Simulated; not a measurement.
Task: Coulomb parameter of the 5f shell of the nobelium ion No2+ in the model configuration [Rn] 5f13 7p1, as a second difference U = [E(n + 0.5) + E(n - 0.5) - 2 E(n)] / (0.5)^2 with all orbitals relaxed. "Bare": the charge of the atom changes with n. "Screened": the 7p shell takes up the change at fixed total charge, which measures U(5f,5f) + U(7p,7p) - 2 U(5f,7p). All-electron calculation, scalar-relativistic Kohn-Sham, r2SCAN, spin-unpolarised, spherical densities, finite nucleus; meta-GGA in the generalised Kohn-Sham scheme; Fermi nuclear charge, rms radius 5.9 fm (estimated from 0.836 A^(1/3) + 0.57 fm). Program: a radial shooting solver on a logarithmic mesh with Libxc functionals. Estimate both.

Result: U(bare) = 15.599 eV, U(screened by 7p) = 6.590 eV, against the Slater integral F0(5f,5f) = 24.656 eV with frozen orbitals.

Run times: 5 timed runs behind this needed 0.22 to 0.23 s of wall time each (median 0.22 s), on one thread (processor not recorded).
